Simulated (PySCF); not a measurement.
Identify the unknown among the candidates.

All candidates are C8H11ClSi.

* Dipole: 2.96 D [PBE0/pcSseg-1]
* 1H NMR: chemical shifts (computed TMS as zero) by class: 5.72 (1 H), 5.50 (1 H), 4.75 (1 H), 4.51 (1 H), 3.55 (1 H), 3.51 (1 H), 3.30 (1 H), 2.68 (1 H), 2.67 (1 H), 2.41 (1 H), 2.29 (1 H) ppm [GIAO PBE0/pcSseg-1]
* NMR, other nuclei: isotropic shieldings of nuclei other than C and H, by class: 386 (1 Si), 853 (1 Cl) ppm [GIAO PBE0/pcSseg-1]
* Rotational structure: rotational constants A, B, C: 2.215, 0.316, 0.293 GHz [GFN2-xTB]
* 13C NMR: chemical shifts (computed TMS as zero) by class: 155.7 (1 C), 119.4 (1 C), 90.5 (1 C), 83.4 (1 C), 49.0 (1 C), 26.8 (1 C), 26.2 (1 C), 20.4 (1 C) ppm [GIAO PBE0/pcSseg-1]

The electronic properties come from PySCF, for the isolated species, density fitting. Levels stand in brackets. The structure is a single GFN2-xTB conformer in the gas phase; no vibrational or solvent corrections. NMR values are class means; diastereotopic atoms form classes of their own.

Question: Which candidate is it?
A. `CC#CCC1=CC[SiH2][C@H]1Cl`
B. `Cc1cc(Cl)ccc1C[SiH3]`
C. `C[Si](C)(Cl)c1ccccc1`
D. `C=C1C[SiH2][C@H]1C#CCCCl`

Answer: D. It is `C=C1C[SiH2][C@H]1C#CCCCl`. Numbering: `[CH2:1]=[C:2]1[CH2:3][SiH2:4][C@H:5]1[C:6]#[C:7][CH2:8][CH2:9][Cl:10]`. Its formula, C8H11ClSi, gives 4 degrees of unsaturation: 1 ring and 3 π bonds in the structure found. 8 carbons fall into 8 classes; from least to most shielded: fully substituted alkene carbon [C2] (155.7 ppm), terminal =CH2 carbon [C1] (119.4 ppm), alkyne carbon [C6] (90.5 ppm), alkyne carbon [C7] (83.4 ppm), sp3 C–Cl carbon [C9] (49.0 ppm), propargylic carbon [C8] (26.8 ppm), ring sp3 carbon bound to silicon [C5] (26.2 ppm), ring sp3 carbon bound to silicon [C3] (20.4 ppm). Hydrogen classes from least to most shielded: 1 H on a terminal =CH2 carbon, C1 (5.72 ppm), 1 H on a terminal =CH2 carbon, C1 (5.50 ppm), 1 H on an SiH2 silicon, Si4 (4.75 ppm), 1 H on an SiH2 silicon, Si4 (4.51 ppm), 1 H on an sp3 C–Cl carbon, C9 (3.55 ppm), 1 H on an sp3 C–Cl carbon, C9 (3.51 ppm), 1 H on an sp3 carbon bound to silicon, C5 (3.30 ppm), 1 H on a propargylic carbon, C8 (2.68 ppm), 1 H on a propargylic carbon, C8 (2.67 ppm), 1 H on an sp3 carbon bound to silicon, C3 (2.41 ppm), 1 H on an sp3 carbon bound to silicon, C3 (2.29 ppm). The other shieldings belong to: 386 ppm, SiH2 silicon [Si4]; 853 ppm, alkyl chlorine [Cl10]. The optimised geometry has point group C1 and is an asymmetric top.

The others, at the same levels:
- `C[Si](C)(Cl)c1ccccc1` fails: it has 5 carbon classes against 8; its computed 13C shifts are 144.0 (1 C), 138.8 (2 C), 135.8 (1 C), 133.1 (2 C), 3.4 (2 C) ppm, 1H shifts are 7.77 (2 H), 7.69 (1 H), 7.67 (2 H), 0.57 (6 H) ppm and rotational constant A is 1.652 GHz (against 2.215 GHz).
- `CC#CCC1=CC[SiH2][C@H]1Cl` fails: its computed 13C shifts are 151.1 (1 C), 138.3 (1 C), 84.0 (1 C), 83.4 (1 C), 50.8 (1 C), 24.0 (1 C), 16.2 (1 C), 4.8 (1 C) ppm, 1H shifts are 5.95 (1 H), 4.64 (1 H), 4.63 (1 H), 4.56 (1 H), 3.54 (1 H), 2.95 (1 H), 2.01 (1 H), 1.97 (3 H), 1.75 (1 H) ppm and rotational constant A is 1.330 GHz (against 2.215 GHz).
- `Cc1cc(Cl)ccc1C[SiH3]` fails: its computed 13C shifts are 142.2 (1 C), 141.7 (1 C), 141.1 (1 C), 136.2 (1 C), 135.0 (1 C), 132.8 (1 C), 23.1 (1 C), 17.8 (1 C) ppm, 1H shifts are 7.39 (1 H), 7.38 (1 H), 7.31 (1 H), 3.87 (3 H), 2.37 (3 H), 2.26 (2 H) ppm and rotational constant A is 2.120 GHz (against 2.215 GHz).

Each candidate is one conformer, not necessarily the lowest. The conformers computed, where there is a choice (atom-mapped SMILES and torsion angles):
- `[CH2:1]=[C:2]1[CH2:3][SiH2:4][C@H:5]1[C:6]#[C:7][CH2:8][CH2:9][Cl:10]`: C7–C8–C9–Cl10 180°
- `[CH3:1][Si:2]([CH3:3])([Cl:4])[c:5]1[cH:6][cH:7][cH:8][cH:9][cH:10]1`: C1–Si2–C5–C6 -123°
- `[CH3:1][c:2]1[cH:3][c:4]([Cl:5])[cH:6][cH:7][c:8]1[CH2:9][SiH3:10]`: C7–C8–C9–Si10 -87°

The conformers of `CC#CCC1=CC[SiH2][C@H]1Cl` aren't listed.

Run times: 4 timed runs behind this (PBE0/pcSseg-1 NMR shielding; inputs of 21 atoms) took 48 s to 2.1 min of wall time each, on one thread of Arm Neoverse N1 (where recorded). Some hosts were shared with other jobs, which can slow a run.
